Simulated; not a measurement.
Species: Lr+. Configuration: [Rn] 5f14 7s2. Method: scalar-relativistic Kohn-Sham, LDA (Slater exchange, VWN5 correlation), spin-polarised, spherical densities, finite nucleus; Fermi nuclear charge, rms radius 5.95 fm (estimated from 0.836 A^(1/3) + 0.57 fm); hard spherical wall at 3 bohr; computed with a radial shooting solver on a logarithmic mesh with Libxc functionals.

Normalised radial functions P(r) = r R(r), r in bohr:

r	6p	5f
0.0007367	0.0022	0.0000
0.0009747	0.0034	0.0000
0.001279	0.0053	0.0000
0.001693	0.0081	0.0000
0.002222	0.0122	0.0000
0.00294	0.0187	0.0000
0.00389	0.0282	0.0000
0.005106	0.0416	0.0000
0.006756	0.0610	0.0001
0.008939	0.0869	0.0002
0.01173	0.1180	0.0005
0.01552	0.1524	0.0014
0.02054	0.1802	0.0036
0.02696	0.1844	0.0088
0.03567	0.1433	0.0214
0.04682	0.0433	0.0480
0.06195	-0.1074	0.1023
0.08197	-0.2353	0.1986
0.1076	-0.2263	0.3367
0.1424	-0.0162	0.4956
0.1884	0.2705	0.5850
0.2472	0.3305	0.4865
0.3271	0.0012	0.1220
0.4328	-0.4327	-0.4243
0.5681	-0.4412	-0.8942
0.7517	0.0982	-1.0888
0.9867	0.7178	-0.9786
1.306	0.9839	-0.7073
1.727	0.8133	-0.4282
2.267	0.4368	-0.2059
3	0.0000	0.0000

6p: eigenvalue -26.170 eV, 4 radial nodes at r = 0.0510, 0.145, 0.327, 0.722 bohr, <r> = 1.45 bohr, 90 % of the charge inside 2.05 bohr. 5f: eigenvalue -6.874 eV, 1 radial node at r = 0.350 bohr, <r> = 0.983 bohr, 90 % of the charge inside 1.56 bohr.

Run time: the calculation behind this took 0.34 s of wall time on one thread (processor not recorded).
